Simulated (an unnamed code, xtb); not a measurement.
One start, two levels: [ZrI3]+ (intended: SMILES [I][Zr+]([I])[I]), every atom displaced at random, sigma 0.30 A.

```xyz
4

Zr    -0.3769     0.3974     0.7329
I      1.8799    -2.4924     0.3995
I     -2.4933     0.0379    -0.5027
I      0.9903     2.0573    -0.6297
```
Charge +1, spin multiplicity 1.

With GFN2-xTB as run in xtb the first stationary point (minimum) lies 81.6 kcal/mol below the start; the intended bonds are there; point group C3v.

Task: What does PBE0/def2-TZVP with def2 ECPs, restricted as run in the unnamed code give from the same start?

Result: The same connectivity: the first stationary point (minimum) lies 62.0 kcal/mol below the start; the intended bonds are there; point group C3v.
Bonds (Å): Zr1–I2 2.611, Zr1–I3 2.611, Zr1–I4 2.611; angles (°): I2–Zr1–I3 109.4, I2–Zr1–I4 109.4, I3–Zr1–I4 109.4.  Bonds are judged by distance (1.2 times the sum of covalent radii, 1.32 for bridging hydrogen, 1.5 where pieces are held stiffly; atoms across a flat four-ring of two O, N, S or halogen bridges, and doubly bridged s-block atoms, are not joined).
